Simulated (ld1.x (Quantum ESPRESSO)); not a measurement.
Building the ultrasoft potential for holmium (LDA (PZ), scalar-relativistic).

ld1.x (Quantum ESPRESSO) 7.5 input, shortened:

```
&input
   title='Ho', zed=67., rel=1, dft='PZ', iswitch=3,
   config='[Xe] 4f10.5 5d0.5 6s2 6p0'
 /
 &inputp
   pseudotype=3, tm=.true., lloc=-1, rcloc=2.30,
   nlcc=.true., rcore=0.85,
   which_augfun='PSQ', rmatch_augfun=0.90
 /
8
5S  1  0   2.00   0.00  1.65  1.70  0.0
6S  2  0   2.00   0.00  1.65  1.70  0.0
5P  2  1   6.00   0.00  2.45  3.20  0.0
6P  3  1   0.00   0.00  2.45  3.20  0.0
5D  3  2   0.50   0.00  2.40  2.95  0.0
5D  3  2   0.00   0.70  2.40  2.95  0.0
4F  4  3  10.50   0.00  1.15  1.40  0.0
4F  4  3   0.00   0.15  1.15  1.40  0.0
 &test
   configts(1)='4f10.5 5s2 5p6 5d0.5 6s2 6p0'
 /
```

All-electron outer shells of the reference configuration (LDA (PZ), scalar-relativistic, ld1.x):

| shell | level (eV) | outermost node (bohr) | outermost maximum (bohr) |
| --- | --- | --- | --- |
| 4p | -305.95 | 0.27 | 0.51 |
| 4d | -162.48 | 0.25 | 0.52 |
| 5s | -52.56 | 0.61 | 1.13 |
| 5p | -27.67 | 0.66 | 1.29 |
| 4f | -6.37 | – | 0.52 |
| 6s | -4.26 | 1.53 | 3.26 |
| 5d | -1.81 | 0.74 | 2.00 |
| 6p | -1.32 | 1.86 | 4.57 |

(1) Does the generator finish with these settings?

Answers

(1) No. ld1.x (Quantum ESPRESSO) 7.5 stopped with "find_q: too many iterations": no Bessel wave vectors were found that match the logarithmic derivative at the chosen radius.

Time and hardware: the calculation behind this lasted 0.2 s of wall time on one thread (processor not recorded).
